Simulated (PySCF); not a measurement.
Ga(Me)(OH)2 (CH5GaO2), SMILES [CH3][Ga]([OH])[OH]. Atoms are numbered in the order given.

```xyz
9

Ga     0.0020    -0.0027     0.0033
C     -1.3699    -1.4031    -0.0534
H     -0.9708    -2.3148    -0.5399
H     -2.2379    -1.0364    -0.6335
H     -1.7025    -1.6700     0.9687
O     -0.2329     1.5331    -0.9095
H      0.5315     2.1264    -0.7875
O      1.5835    -0.0053     0.8871
H      1.7321    -0.8263     1.3899
```

Geometry optimised at PBE-D3(BJ)/def2-SVP. Other conformers were not sampled.

Computed with HF/def2-TZVP (PySCF).

ESP charges are fitted to the potential on shells at 1.4 to 2.0 van der Waals radii. Atomic charges (e):

| atom | Mulliken | Löwdin | meta-Löwdin | ESP fit | IAO |
|---|---|---|---|---|---|
| Ga1 | 0.97 | 0.32 | 1.15 | 1.26 | 1.29 |
| C2 | -0.63 | -0.49 | -0.56 | -0.88 | -0.72 |
| H3 | 0.14 | 0.13 | 0.11 | 0.18 | 0.14 |
| H4 | 0.15 | 0.13 | 0.12 | 0.23 | 0.15 |
| H5 | 0.14 | 0.13 | 0.11 | 0.18 | 0.14 |
| O6 | -0.72 | -0.28 | -0.80 | -0.90 | -0.85 |
| H7 | 0.34 | 0.18 | 0.34 | 0.44 | 0.35 |
| O8 | -0.72 | -0.29 | -0.80 | -0.89 | -0.85 |
| H9 | 0.33 | 0.17 | 0.33 | 0.39 | 0.35 |
